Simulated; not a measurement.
The numbers below are computed, except where a source is named.
Ds I, 110 electrons, occupied as [Rn] 5f14 6d9 7p1 (a chosen configuration; the ground configuration is not known).

Code: a radial shooting solver on a logarithmic mesh with Libxc functionals. Model: scalar-relativistic Kohn-Sham, r2SCAN, spin-polarised, spherical densities, finite nucleus; open shells are filled with parallel spins first (spin-orbit coupling, left out, can overturn this in heavy ions); meta-GGA in the generalised Kohn-Sham scheme; Fermi nuclear charge, rms radius 6.05 fm (estimated from 0.836 A^(1/3) + 0.57 fm).

Energy parts (hartree):
| part | energy |
|---|---|
| total | -44679.7512 |
| kinetic | 58218.9879 |
| electron-nucleus | -118256.5696 |
| Hartree | 16016.5367 |
| exchange-correlation | -658.7061 |

Orbitals (lengths in bohr, moments of r in powers of bohr; r(90%) holds 90 % of the orbital's charge):
orbital,occ.,eigenvalue (hartree),r(90%),<1/r>,<r^4>
1s up,1,-6728.950,0.0193,178.5,6.992e-08
1s down,1,-6728.950,0.0193,178.5,6.992e-08
2s up,1,-1359.072,0.0674,42.19,8.616e-06
2s down,1,-1359.070,0.0674,42.19,8.616e-06
2p up,3,-1034.385,0.0700,30.61,0.00001010
2p down,3,-1034.384,0.0700,30.61,0.00001010
3s up,1,-362.9399,0.164,15.11,0.0003056
3s down,1,-362.9396,0.164,15.11,0.0003056
3p up,3,-275.8833,0.180,11.97,0.0004421
3p down,3,-275.8829,0.180,11.97,0.0004421
3d up,5,-220.7757,0.171,10.80,0.0003559
3d down,5,-220.7747,0.171,10.80,0.0003559
4s up,1,-102.7642,0.339,6.605,0.005723
4s down,1,-102.7630,0.339,6.605,0.005723
4p up,3,-74.52083,0.381,5.433,0.009099
4p down,3,-74.52007,0.381,5.433,0.009099
4d up,5,-53.44810,0.402,4.863,0.01111
4d down,5,-53.44703,0.402,4.863,0.01111
4f up,7,-33.61110,0.396,4.502,0.01029
4f down,7,-33.60993,0.396,4.502,0.01029
5s up,1,-26.04791,0.663,3.100,0.08551
5s down,1,-26.04433,0.663,3.100,0.08553
5p up,3,-16.77907,0.767,2.559,0.1533
5p down,3,-16.77621,0.767,2.559,0.1533
5d up,5,-9.16879,0.885,2.184,0.2677
5d down,5,-9.16635,0.884,2.184,0.2676
5f up,7,-2.16698,1.14,1.730,0.7583
5f down,7,-2.16241,1.14,1.731,0.7520
6s up,1,-4.49217,1.38,1.391,1.623
6s down,1,-4.48256,1.38,1.393,1.612
6p up,3,-2.08174,1.77,1.062,4.305
6p down,3,-2.06207,1.76,1.065,4.250
6d up,5,-0.30906,2.91,0.6880,33.56
6d down,4,-0.27840,2.89,0.6925,31.95
7p up,1,-0.07811,6.93,0.2786,988.1

The highest occupied level is 7p up at -2.126 eV. The spin density at the nucleus is -41.76 e/bohr^3 (1s -0.72, 2s -3.38, 3s 2.50, 4s 4.56, 5s 0.12, 6s -44.83).

Cost: the run behind this took 0.41 s of wall time on one thread (processor not recorded).
